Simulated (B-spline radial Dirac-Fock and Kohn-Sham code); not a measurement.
## Atomic SCF run for Hs⁵⁺

ΔSCF core binding energies without Breit or QED terms, calculated with a radial B-spline solver. Keys: rel is the Hamiltonian (dirac, or spin-free x2c and nr, where L3 and M5 stand for the whole 2p and 3d shells), method is hf or an exchange,correlation pair (spin-unpolarised, also for the hole states), nuc the nuclear model, radius_factor scales its radius, rmax is the box in bohr, h the logarithmic mesh step, order the B-spline order, points the quadrature points per cell, c_factor scales the speed of light, and damp, ndamp, maxit and tol steer the iteration. The run stops when the commutator error falls below 10·tol·max(1, Z/10), or the numerical noise floor, and the energy has settled to about 1e-8 Ha; the virial ratio is −V/T.

Input (task.json):

```json
{"items": [{"Z": 108, "q": 5, "cfg": [[1, 0, 2], [2, 0, 2], [2, 1, 6], [3, 0, 2], [3, 1, 6], [3, 2, 10], [4, 0, 2], [4, 1, 6], [4, 2, 10], [4, 3, 14], [5, 0, 2], [5, 1, 6], [5, 2, 10], [5, 3, 14], [6, 0, 2], [6, 1, 6], [6, 2, 3]], "A": 269, "rrms": 5.9666, "do": "settings", "holes": ["K", "L3", "M5"],
  "settings": [{"rel": "dirac", "method": "hf", "nuc": "fermi", "radius_factor": 1.0, "rmax": 45.0, "h": 0.3, "order": 8, "points": 10, "c_factor": 5.0, "maxit": 60, "damp": 0.5, "ndamp": 3, "tol": 1e-08}]}]}
```

Command: `python xray2_run.py task.json out`

Ground-state iterations:

```
iter   energy (Ha)        error
   1   -37671.31939573  5.40e+00
   2   -37682.39132832  9.11e-01
   3   -37693.39248980  1.52e-01
   4   -37693.69977328  4.67e-02
   5   -37693.71369557  1.31e-02
   6   -37693.71590869  4.69e-03
   7   -37693.71615080  8.14e-04
   8   -37693.71615709  1.55e-04
   9   -37693.71615731  5.90e-06
  10   -37693.71615731  2.67e-07
```

The ground state converged in 10 iterations, with total energy -37693.71616 Ha, virial ratio 1.99231 and highest orbital energy -64.77 eV. ΔSCF binding energies: K (1s) 141805.0 eV, L3 (2p3/2) 24762.1 eV, M5 (3d5/2) 5834.0 eV.
